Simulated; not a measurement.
Initial-state core-level shifts of neutral fermium when its valence configuration changes from [Rn] 5f12 7s2. All-electron calculation, non-relativistic Kohn-Sham, BLYP, spin-unpolarised, spherical densities, point nucleus; relativity is left out, which matters for an element this heavy. Program: a radial shooting solver on a logarithmic mesh with Libxc functionals. Shifts are changes of the shell-averaged eigenvalues in eV (positive: less bound); the change of the density at the nucleus, which sets a Mossbauer isomer shift, is in e/bohr^3, on a base of 7.239e+05.

valence,2s,3d,4d,4f,density at nucleus
5f12 7s1 7p1,-1.149,-1.148,-1.149,-1.149,-7.79
5f12.5 7s1.5,+4.385,+4.496,+4.463,+4.481,-12.98
5f12 6d1 7s1,+1.593,+1.584,+1.582,+1.580,-10.78
5f11 6d1 7s2,-6.921,-7.188,-7.092,-7.140,+15.14
5f11 7s2 7p1,-10.352,-10.601,-10.496,-10.542,+21.72
5f10.5 7s1.5 7p2,-16.162,-16.549,-16.371,-16.443,+26.63
5f10 6d2 7s2,-13.904,-14.482,-14.247,-14.354,+30.38
5f10 6d2.5 7s1.5,-12.762,-13.347,-13.117,-13.225,+22.91
5f13 6d1,+8.304,+8.515,+8.462,+8.495,-29.90

Time and hardware: 10 timed runs behind this took 0.15 to 0.19 s of wall time each (median 0.16 s), on one thread (processor not recorded).
